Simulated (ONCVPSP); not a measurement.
**francium, ONCV: configuration errors across variants**

francium (Fr), optimised norm-conserving Vanderbilt (ONCV), made with ONCVPSP 4.0.1 (PBE, scalar-relativistic). Core [Xe] 4f14 5d10, reference 6s2 6p6 7s0.5 (charge +0.5). Waves: 6s+7s: rc 2.65 bohr, ncon 4, nbas 8, qcut 5.2 1/bohr, 2 projectors; 6p: rc 2.35 bohr, ncon 4, nbas 8, qcut 4 1/bohr, 3 projectors, debl 2.5 Ha; d scattering state at 0.04 Ha: rc 2.80 bohr, ncon 4, nbas 8, qcut 3.5 1/bohr, 1 projector. Local part: polynomial inside 1.95 bohr (lpopt 5, dvloc0 2 Ha). Core correction: none.

In the d channel the program set the typed energies aside and used 0.050 Ha.

All-electron excitation energies from the reference (eV): (1) 6s2 6p6 7s1 -1.534; (2) 6s2 6p6 7s0 2.501; (3) 6s2 6p6 7s0 7p1 0.073; (4) 6s2 6p6 6d0.5 7s0.5 -0.567.

2 further variants failed, have other tests or too few solved ones, and are left out.

Errors AE − PS in meV (a dash: test not solved or not reliable):

| change | (1) | (2) | (3) | (4) | bound ghosts | GHOST(+) flags above zero |
| --- | --- | --- | --- | --- | --- | --- |
| base | +0.2 | 0.0 | +0.4 | -0.1 | none | s, p |
| all radii scaled by about 0.94 (s 2.50, p 2.22, d 2.64 bohr); local potential polynomial inside 1.84 bohr (lpopt 5, dvloc0 2 Ha) | +0.2 | +0.1 | +0.5 | -0.1 | none | s |
| all radii scaled by about 1.09 (s 2.88, p 2.56, d 3.06 bohr); local potential polynomial inside 2.12 bohr (lpopt 5, dvloc0 2 Ha) | +0.2 | 0.0 | +0.4 | -0.2 | none | p |
| all radii scaled by about 1.18 (s 3.12, p 2.78, d 3.30 bohr); local potential polynomial inside 2.30 bohr (lpopt 5, dvloc0 2 Ha) | +0.2 | 0.0 | +0.7 | -0.2 | none | none |
| all radii scaled by about 1.25 (s 3.30, p 2.94, d 3.50 bohr); local potential polynomial inside 2.44 bohr (lpopt 5, dvloc0 2 Ha) | +0.2 | 0.0 | +0.7 | -0.3 | none | none |

**Question.** Give the same row for: all radii scaled by about 1.29 (s 3.44, p 3.04, d 3.62 bohr); local potential polynomial inside 2.52 bohr (lpopt 5, dvloc0 2 Ha).

**Answer.** +0.2, 0.0, +0.9, -0.6; bound ghosts: none; GHOST(+) flags above zero: none.

Timing: 6 timed runs behind this took 6 to 6.9 s of wall time each (median 6.5 s), on one thread (processor not recorded).
